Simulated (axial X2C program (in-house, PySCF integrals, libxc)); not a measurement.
**Spin–orbit effects down a group: molecules with F, HF**

Computed with an in-house all-electron X2C program for linear molecules (integrals from PySCF), spin-free (one-electron X2C) or two-component (2c: spin–orbit coupling with atomic mean-field Coulomb and Gaunt terms, which also bring small scalar terms), in Dyall basis sets with cores contracted in-house; open shells are unrestricted.

Basis sets: At dyall-cv3z, Br dyall-cv3z, F dyall-av3z, F dyall-v3z, I dyall-v3z, Ts dyall-cv3z.

| molecule | spin-free state | Re (Å) | ωe (cm⁻¹) | De (eV) | 2c state | Re 2c (Å) | ωe 2c (cm⁻¹) | De 2c (eV) |
| --- | --- | --- | --- | --- | --- | --- | --- | --- |
| BrF | M_S = 0, Λ = 0 | 1.715 | 774.8 | 0.47 | Ω = 0 | 1.716 | 771.0 | 0.31 |
| IF | M_S = 0, Λ = 0 | 1.880 | 697.9 | 0.76 | Ω = 0 | 1.888 | 682.3 | 0.51 |
| AtF | M_S = 0, Λ = 0 | 1.964 | 642.5 | 0.78 | Ω = 0 | 2.016 | 564.5 | 0.49 |
| TsF | M_S = 0, Λ = 0 | 2.080 | 596.9 | 0.82 | Ω = 0 | 2.222 | 472.8 | 1.30 |

Each entry is the lowest single determinant of a limited PBE0 search at one distance. De goes to single-determinant-based atoms at the same level (for ions the charge split of lowest energy) and is withheld (n/a) where an atom does not fit its ground term or J level. Main or longest-lived isotopes.

Cost: 8 timed runs behind this (inputs of 2 atoms) needed 1 to 6.4 s of wall time each (median 3 s), on 1 to 2 threads of various Arm Neoverse and Intel Xeon processors. The hosts were shared with other jobs.
